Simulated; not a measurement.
CH₁₃FOSi₄Zn, singlet: a nudged elastic band.

in.yaml

```yaml
crystal:
  periodic: [false, false, false]
  atoms:
    - {symbol: Zn, position_ang: [-0.498871, 0.565520, 2.256890]}
    - {symbol: C, position_ang: [-1.383006, 0.713151, 3.956769]}
    - {symbol: O, position_ang: [0.620339, 0.435695, 0.851127]}
    - {symbol: Si, position_ang: [0.784449, -0.119866, -0.657028]}
    - {symbol: Si, position_ang: [-0.594688, 1.055379, -2.164662]}
    - {symbol: Si, position_ang: [0.136544, -2.366345, -0.903305]}
    - {symbol: Si, position_ang: [2.976007, 0.117255, -1.457717]}
    - {symbol: H, position_ang: [-2.272669, 0.799370, -0.168155]}
    - {symbol: F, position_ang: [-2.446663, 0.718132, 0.751777]}
    - {symbol: H, position_ang: [-2.003279, -0.168371, 4.130615]}
    - {symbol: H, position_ang: [-0.667296, 0.801413, 4.775410]}
    - {symbol: H, position_ang: [-2.030729, 1.591855, 3.961026]}
    - {symbol: H, position_ang: [-0.614391, 0.460740, -3.527995]}
    - {symbol: H, position_ang: [-0.291218, 2.508499, -2.267383]}
    - {symbol: H, position_ang: [-2.035874, 0.997707, -1.708103]}
    - {symbol: H, position_ang: [0.272429, -2.792849, -2.324103]}
    - {symbol: H, position_ang: [-1.289095, -2.540344, -0.498820]}
    - {symbol: H, position_ang: [0.963988, -3.269026, -0.055218]}
    - {symbol: H, position_ang: [3.024740, -0.355439, -2.870428]}
    - {symbol: H, position_ang: [3.414160, 1.539882, -1.423615]}
    - {symbol: H, position_ang: [3.935026, -0.692256, -0.656980]}
basis:
  gaussian: {orbitals: def2-SVP}
hamiltonian: {xc: pbe0, dispersion: d4}
neb:
  images: 5
  climbing: true
  max_iterations: 30
  initial_path: idpp
  final_atoms:
    - {symbol: Zn, position_ang: [-0.994263, 1.812545, 1.021469]}
    - {symbol: C, position_ang: [-1.255787, 0.665618, 3.670770]}
    - {symbol: O, position_ang: [-0.562597, 0.246586, 0.345614]}
    - {symbol: Si, position_ang: [0.260264, -0.354471, -0.941445]}
    - {symbol: Si, position_ang: [-0.664378, 0.371749, -2.975420]}
    - {symbol: Si, position_ang: [0.205181, -2.696453, -0.877258]}
    - {symbol: Si, position_ang: [2.500419, 0.353020, -0.923594]}
    - {symbol: H, position_ang: [-1.610068, 1.692859, 3.550827]}
    - {symbol: F, position_ang: [-1.453248, 3.387386, 1.608217]}
    - {symbol: H, position_ang: [-1.690908, -0.000798, 2.923089]}
    - {symbol: H, position_ang: [-0.167533, 0.627463, 3.604573]}
    - {symbol: H, position_ang: [-1.559466, 0.318865, 4.658321]}
    - {symbol: H, position_ang: [0.167486, -0.086742, -4.121726]}
    - {symbol: H, position_ang: [-0.717943, 1.863189, -2.998583]}
    - {symbol: H, position_ang: [-2.052998, -0.134514, -3.159801]}
    - {symbol: H, position_ang: [0.958823, -3.224568, -2.048822]}
    - {symbol: H, position_ang: [-1.192354, -3.205243, -0.944717]}
    - {symbol: H, position_ang: [0.838081, -3.216281, 0.366143]}
    - {symbol: H, position_ang: [3.202618, -0.081459, -2.162224]}
    - {symbol: H, position_ang: [2.551536, 1.843225, -0.850930]}
```

Launched with

```bash
dft run in.yaml --threads 4 --pin off --events-out ev --progress --plain --max-ram 66560MiB --backend cuda --devices 0, --max-vram 37GiB
```

The run's output:

```
Error: invalid value for `neb.final_atoms`: lists 20 atoms but crystal.atoms has 21 — the final endpoint must contain the same atoms in the same order
```

Hardware: 4 CPU threads of an AMD EPYC 7R13 and a share of one NVIDIA H100, shared host. Wall time 0.05 s; peak host memory 1.4 GiB.


The program refused the input. The final structure lists one atom fewer than the first.